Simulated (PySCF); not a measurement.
**Electronic structure of [V(NCS)6]3-**

[V(NCS)6]3- holds V(III), d2, at total charge -3. The structure is a PBE0-D3(BJ)/def2-SVP, IEF-PCM water geometry optimised for multiplicity 3; coordination octahedral, point group C1, metal–donor distances 2.02–2.06 Å.

```
19

V     0.0000    0.0000    0.0000
N     0.0033    2.0205    0.0001
C     0.0289    3.2012    0.0145
S     0.0629    4.8175    0.0329
N     0.0017   -2.0204    0.0011
C     0.0043   -3.2014    0.0088
S     0.0076   -4.8181    0.0188
N     0.0007   -0.0028    2.0559
C     0.0207   -0.0383    3.2333
S     0.0469   -0.0852    4.8582
N     0.0023   -0.0017   -2.0563
C     0.0235    0.0027   -3.2342
S     0.0515    0.0081   -4.8597
N     2.0205    0.0015   -0.0026
C     3.2013    0.0154   -0.0159
S     4.8180    0.0341   -0.0334
N    -2.0206   -0.0002   -0.0010
C    -3.2016   -0.0082   -0.0053
S    -4.8183   -0.0187   -0.0112
```

Method (PySCF 2.14, density fitting): CASSCF(2,5) with orbitals averaged over all microstates of the shell, strongly contracted NEVPT2 on the averaged canonical orbitals; basis x2c-TZVPall on the metal, x2c-SVPall elsewhere; spin-free X2C; IEF-PCM water; spin-orbit coupling by state interaction with the mean-field operator over all roots.

Spin-free states:

| 2S+1 | deg. | cubic parent | free-ion term | CASSCF / cm⁻¹ | NEVPT2 / cm⁻¹ | f(ED) | occupations |
| --- | --- | --- | --- | --- | --- | --- | --- |
| 3 | 1 | 3T1g 1.00 | 3F 0.93 | 0 | 0 | – | 1.0 1.0 0.0 0.0 0.0 |
| 3 | 2 | 3T1g 1.00 | 3F 0.93 | 183 | 191 | 2.1e-10 | 0.5 0.5 1.0 0.0 0.0 |
| 1 | 1 | 1T2g 1.00 | 1D 0.61 | 13095 | 11099 | – | 1.0 1.0 0.0 0.0 0.0 |
| 1 | 1 | 1Eg 1.00 | 1D 0.52 | 13385 | 11230 | – | 1.0 1.0 0.0 0.0 0.0 |
| 1 | 1 | 1T2g 1.00 | 1D 0.61 | 13346 | 11314 | – | 1.0 0.0 1.0 0.0 0.0 |
| 1 | 1 | 1T2g 1.00 | 1D 0.61 | 13348 | 11318 | – | 0.0 1.0 1.0 0.0 0.0 |
| 1 | 1 | 1Eg 1.00 | 1D 0.52 | 13680 | 11495 | – | 0.3 0.3 1.3 0.0 0.0 |
| 3 | 1 | 3T2g 1.00 | 3F 1.00 | 15918 | 18812 | 0 | 0.0 0.0 1.0 1.0 0.0 |
| 3 | 1 | 3T2g 1.00 | 3F 1.00 | 16759 | 19730 | 2.2e-07 | 0.3 0.7 0.0 0.3 0.7 |
| 3 | 1 | 3T2g 1.00 | 3F 1.00 | 16762 | 19733 | 1.8e-07 | 0.7 0.3 0.0 0.3 0.7 |
| 1 | 1 | 1A1g 1.00 | 1G 0.73 | 28040 | 24541 | – | 0.6 0.6 0.6 0.1 0.1 |
| 3 | 1 | 3T1g 1.00 | 3P 0.93 | 28587 | 28268 | 2.3e-07 | 0.8 0.2 0.0 0.7 0.3 |
| 3 | 1 | 3T1g 1.00 | 3P 0.93 | 28590 | 28272 | 3.9e-07 | 0.2 0.8 0.0 0.7 0.3 |
| 3 | 1 | 3T1g 1.00 | 3P 0.93 | 29836 | 29556 | 1.5e-08 | 0.0 0.0 1.0 0.0 1.0 |
| 1 | 1 | 1T2g 1.00 | 1G 0.61 | 30984 | 31504 | – | 0.0 0.0 1.0 1.0 0.0 |
| 1 | 1 | 1T2g 0.95 | 1G 0.63 | 31662 | 32231 | – | 0.3 0.7 0.0 0.5 0.5 |
| 1 | 1 | 1T2g 0.95 | 1G 0.63 | 31665 | 32235 | – | 0.7 0.3 0.0 0.5 0.5 |
| 1 | 1 | 1T1g 0.95 | 1G 0.98 | 34512 | 34850 | – | 0.8 0.2 0.0 0.5 0.5 |
| 1 | 1 | 1T1g 0.95 | 1G 0.98 | 34516 | 34854 | – | 0.2 0.8 0.0 0.5 0.5 |
| 1 | 1 | 1T1g 1.00 | 1G 1.00 | 35681 | 36011 | – | 0.0 0.0 1.0 0.0 1.0 |
| 3 | 1 | 3A2g 1.00 | 3F 1.00 | 34538 | 40171 | 3.9e-09 | 0.0 0.0 0.0 1.0 1.0 |
| 1 | 1 | 1Eg 0.99 | 1G 0.52 | 49818 | 52822 | – | 0.0 0.0 0.0 1.1 0.9 |
| 1 | 1 | 1Eg 1.00 | 1G 0.52 | 49970 | 53041 | – | 0.0 0.0 0.0 1.0 1.0 |
| 1 | 1 | 1A1g 1.00 | 1S 0.73 | 69527 | 66862 | – | 0.1 0.1 0.1 0.8 1.0 |

Energies are counted from the ground state at NEVPT2 level. Weights follow the labels. f(ED) is the electric-dipole oscillator strength from the ground state at the fixed geometry, without vibronic coupling; occupations, where given, run over the ligand-field orbitals from the lowest.

## Ligand-field fit

```json
{"cm⁻¹": "10Dq", "CASSCF": "18318"}
{"cm⁻¹": "B", "CASSCF": "940"}
{"cm⁻¹": "B, free ion", "CASSCF": "1086"}
{"cm⁻¹": "C", "CASSCF": "3542"}
{"cm⁻¹": "C, free ion", "CASSCF": "4071"}
{"cm⁻¹": "rms of the fit", "CASSCF": "169"}
```

```csv
orbital,CASSCF / cm⁻¹,metal share,main function
1,0,0.95,degenerate set
2,2,0.95,degenerate set
3,227,0.95,xy 1.00
4,17651,0.89,z2 1.00
5,19137,0.89,x2-y2 1.00
```

ζ = 191 cm⁻¹, against 209 for the free ion.

## Spin-orbit levels

```csv
E / cm⁻¹,deg.,make-up
0.0,1,0.83 3T1g + 0.17 3T1g
21.3,1,0.80 3T1g + 0.20 3T1g
21.5,1,0.80 3T1g + 0.20 3T1g
149.2,1,1.00 3T1g
153.0,1,1.00 3T1g
338.4,1,0.80 3T1g + 0.20 3T1g
338.8,1,0.80 3T1g + 0.20 3T1g
398.4,1,1.00 3T1g
478.3,1,0.83 3T1g + 0.17 3T1g
11179.8,1,1.00 1T2g
11317.3,1,1.00 1Eg
11394.2,1,1.00 1T2g
11398.5,1,1.00 1T2g
11581.5,1,1.00 1Eg
18896.8,1,0.99 3T2g
18901.2,2,1.00 3T2g
19780.9,1,0.52 3T2g + 0.48 3T2g
19781.8,1,0.51 3T2g + 0.48 3T2g
19822.8,1,1.00 3T2g
19825.5,1,1.00 3T2g
19863.9,1,0.52 3T2g + 0.48 3T2g
19865.9,1,0.52 3T2g + 0.48 3T2g
24621.7,1,1.00 1A1g
28280.2,1,0.51 3T1g + 0.48 3T1g
```

Only the lowest levels are listed: 25 of 45 states.

## Magnetism

The ground multiplet can be fitted only roughly by a spin Hamiltonian with S = 1, g = 1.028, 1.029, 1.375, D = 21.41 cm⁻¹, E/|D| = 0.00 (spin-orbit part alone); the lowest levels hold 81 % of the spin-free ground state. μeff is 2.71 μB at 300 K and 1.24 μB at 10 K; the spin-only value is 2.83 μB.

```json
{"T / K": "2", "χT / cm³ K mol⁻¹": "0.038", "μeff / μB": "0.56"}
{"T / K": "5", "χT / cm³ K mol⁻¹": "0.097", "μeff / μB": "0.88"}
{"T / K": "10", "χT / cm³ K mol⁻¹": "0.191", "μeff / μB": "1.24"}
{"T / K": "20", "χT / cm³ K mol⁻¹": "0.302", "μeff / μB": "1.55"}
{"T / K": "30", "χT / cm³ K mol⁻¹": "0.354", "μeff / μB": "1.68"}
{"T / K": "50", "χT / cm³ K mol⁻¹": "0.416", "μeff / μB": "1.82"}
{"T / K": "75", "χT / cm³ K mol⁻¹": "0.477", "μeff / μB": "1.95"}
{"T / K": "100", "χT / cm³ K mol⁻¹": "0.536", "μeff / μB": "2.07"}
{"T / K": "150", "χT / cm³ K mol⁻¹": "0.654", "μeff / μB": "2.29"}
{"T / K": "200", "χT / cm³ K mol⁻¹": "0.760", "μeff / μB": "2.46"}
{"T / K": "250", "χT / cm³ K mol⁻¹": "0.848", "μeff / μB": "2.60"}
{"T / K": "300", "χT / cm³ K mol⁻¹": "0.918", "μeff / μB": "2.71"}
```

Powder magnetisation at 2 K: 0.02 μB at 0.5 T, 0.03 μB at 1 T, 0.07 μB at 2 T, 0.10 μB at 3 T, 0.17 μB at 5 T, 0.24 μB at 7 T.

3T1g-like (191 cm⁻¹) lies within 300 cm⁻¹ of 3T1g-like at NEVPT2 level, inside the method's error: they are parts of one split term, whose order is undecided, and g values and low-temperature moments can hang on it. NEVPT2 lifts 3T2g-like from 15918 to 18812 cm⁻¹; on the d shell alone it tends to overshoot states that fill the eg-type orbitals. NEVPT2 on the d shell alone tends to put d–d bands too high for such charged or covalently bound ions.

Time and hardware: a run of the PySCF calculation behind this (19 atoms in its input) took 2.6 min of wall time on one thread of Arm Neoverse V1, with a peak memory of 1.2 GiB. The host was shared, so the time is rough.
